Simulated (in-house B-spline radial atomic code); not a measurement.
Ionisation energies along the 37-electron series, configuration [Kr] 4d1, as differences of self-consistent energies. NIST's values go from ground level to ground level; the uncertainty of those that are theory runs from under 0.1 % in few-electron ions to several per cent in heavy many-electron ones. Computed with an all-electron radial atomic-structure program (B-spline basis): non-relativistic Hartree-Fock, average of the configuration, point nuclei.

This level leaves out relativity, spin-orbit splitting included, which matters for heavy ions.

```csv
ion,configuration after,ionisation energy (eV),IE/(q+1)² (eV),-ε less Coulomb ΔSCF (eV),tabulated value (eV),tabulated kind,computed minus tabulated (eV)
Th53+,[Ar] 3d10 4s2 4p6,3038.4,1.042,0.8618,3086,tabulated theory,-48
Pa54+,[Ar] 3d10 4s2 4p6,3142.5,1.0388,0.86436,3193,tabulated theory,-51
U55+,[Ar] 3d10 4s2 4p6,3248.2,1.0358,0.86686,3301,tabulated theory,-53
Np56+,[Ar] 3d10 4s2 4p6,?,?,?,?,tabulated theory,?
Pu57+,[Ar] 3d10 4s2 4p6,?,?,?,?,tabulated theory,?
Am58+,[Ar] 3d10 4s2 4p6,3575.7,1.0272,0.874,3641,tabulated theory,-65
Cm59+,[Ar] 3d10 4s2 4p6,3688.2,1.0245,0.87626,3758,tabulated theory,-70
Bk60+,[Ar] 3d10 4s2 4p6,3802.5,1.0219,0.87847,3877,tabulated theory,-74
```

(1) Fill in the row of Np56+.

(2) Fill in the row of Pu57+.

Answers

(1) ionisation energy (eV): 3355.7; IE/(q+1)² (eV): 1.0328; -ε less Coulomb ΔSCF (eV): 0.8693; tabulated value (eV): 3413; computed minus tabulated (eV): -57.

(2) ionisation energy (eV): 3464.8; IE/(q+1)² (eV): 1.03; -ε less Coulomb ΔSCF (eV): 0.87168; tabulated value (eV): 3527; computed minus tabulated (eV): -62.

Time and hardware: 16 timed runs behind this took 0.04 to 0.07 s of wall time each (median 0.06 s), on one thread (processor not recorded).
